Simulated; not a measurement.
Values are calculated unless marked as measured or tabulated.
Es4+, configuration [Rn] 5f8 7p1 (not the ground configuration). Code: a radial shooting solver on a logarithmic mesh with Libxc functionals. Model: scalar-relativistic Kohn-Sham, PBE, spin-polarised, spherical densities, point nucleus; open shells are filled with parallel spins first (spin-orbit coupling, left out, can overturn this in heavy ions).

Local quantities along the radius. ELF = 1/(1 + alpha^2) is the electron localisation function; alpha = (tau - tau_W)/tau_unif compares the Pauli kinetic energy density with that of the uniform gas (summed over spins). tau is taken from the large components.

| r (bohr) | ELF | alpha |
|---|---|---|
| 0.001307 | 0.999 | 0.02310 |
| 0.001521 | 0.999 | 0.02587 |
| 0.001785 | 0.999 | 0.02954 |
| 0.002095 | 0.999 | 0.03428 |
| 0.002439 | 0.998 | 0.04017 |
| 0.002862 | 0.998 | 0.04845 |
| 0.003332 | 0.997 | 0.05920 |
| 0.00391 | 0.994 | 0.07506 |
| 0.004588 | 0.990 | 0.09810 |
| 0.005341 | 0.983 | 0.1305 |
| 0.006268 | 0.968 | 0.1822 |
| 0.007355 | 0.935 | 0.2636 |
| 0.008563 | 0.871 | 0.3843 |
| 0.01005 | 0.749 | 0.5791 |
| 0.0117 | 0.586 | 0.8404 |
| 0.01373 | 0.427 | 1.159 |
| 0.01611 | 0.342 | 1.386 |
| 0.01875 | 0.347 | 1.371 |
| 0.02201 | 0.437 | 1.135 |
| 0.02562 | 0.571 | 0.8670 |
| 0.03007 | 0.692 | 0.6672 |
| 0.03528 | 0.746 | 0.5828 |
| 0.04108 | 0.726 | 0.6146 |
| 0.0482 | 0.615 | 0.7919 |
| 0.05657 | 0.444 | 1.119 |
| 0.06585 | 0.351 | 1.359 |
| 0.07728 | 0.406 | 1.210 |
| 0.08997 | 0.562 | 0.8829 |
| 0.1056 | 0.686 | 0.6759 |
| 0.1239 | 0.681 | 0.6847 |
| 0.1442 | 0.529 | 0.9437 |
| 0.1693 | 0.338 | 1.400 |
| 0.1986 | 0.364 | 1.321 |
| 0.2312 | 0.566 | 0.8764 |
| 0.2714 | 0.704 | 0.6483 |
| 0.3159 | 0.686 | 0.6769 |
| 0.3707 | 0.505 | 0.9904 |
| 0.435 | 0.311 | 1.490 |
| 0.5065 | 0.367 | 1.312 |
| 0.5943 | 0.582 | 0.8474 |
| 0.6919 | 0.638 | 0.7529 |
| 0.8119 | 0.553 | 0.8987 |
| 0.9528 | 0.458 | 1.089 |
| 1.109 | 0.461 | 1.081 |
| 1.302 | 0.540 | 0.9225 |
| 1.528 | 0.581 | 0.8492 |
| 1.778 | 0.493 | 1.014 |
| 2.087 | 0.229 | 1.837 |
| 2.429 | 0.069 | 3.675 |
| 2.851 | 0.085 | 3.292 |
| 3.346 | 0.276 | 1.619 |
| 3.895 | 0.387 | 1.260 |
| 4.571 | 0.271 | 1.639 |
| 5.364 | 0.095 | 3.085 |
| 6.244 | 0.017 | 7.643 |
| 7.328 | 0.001 | 28.07 |

On this mesh the ELF has minima near r = 0.016, 0.066, 0.17, 0.44, 0.95, 2.4 bohr, which separate the shells, and maxima near 0.035 (0.75), 0.11 (0.69), 0.27 (0.70), 0.69 (0.64), 1.5 (0.58), 3.9 (0.39).

Timing: the run behind this took 0.36 s (wall time) on one thread (processor not recorded).
